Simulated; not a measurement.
Values are calculated unless marked as measured or tabulated.
Rn+, configuration [Xe] 4f14 5d10 6s1 6p6 (not the ground configuration). Level of theory: Dirac Kohn-Sham, PBEsol, spin-unpolarised, spherical densities, finite nucleus; Fermi nuclear charge, rms radius 5.6915 fm (a radial shooting solver on a logarithmic mesh with Libxc functionals).

Normalised radial functions P(r) = r R(r) (large component), r in bohr:

r           6p1/2
0.00124    0.0073
0.001681   0.0100
0.00226    0.0136
0.003062   0.0189
0.00415    0.0265
0.00558    0.0369
0.007562   0.0516
0.01025    0.0711
0.01378    0.0939
0.01867    0.1178
0.02531    0.1331
0.03403    0.1249
0.04612    0.0744
0.0625    -0.0248
0.08403   -0.1373
0.1139    -0.1854
0.1543    -0.0777
0.2075     0.1422
0.2812     0.2650
0.3781     0.0856
0.5124    -0.2751
0.6945    -0.3921
0.9337    -0.0559
1.265      0.4853
1.715      0.7875
2.306      0.7062
3.125      0.4102
4.235      0.1519
5.694      0.0351
7.717      0.0040

6p1/2: eigenvalue -19.679 eV, 4 radial nodes at r = 0.0585, 0.173, 0.407, 0.964 bohr, <r> = 2.12 bohr, 90 % of the charge inside 3.10 bohr.

Cost: the run behind this needed 0.18 s (wall time) on one thread (processor not recorded).
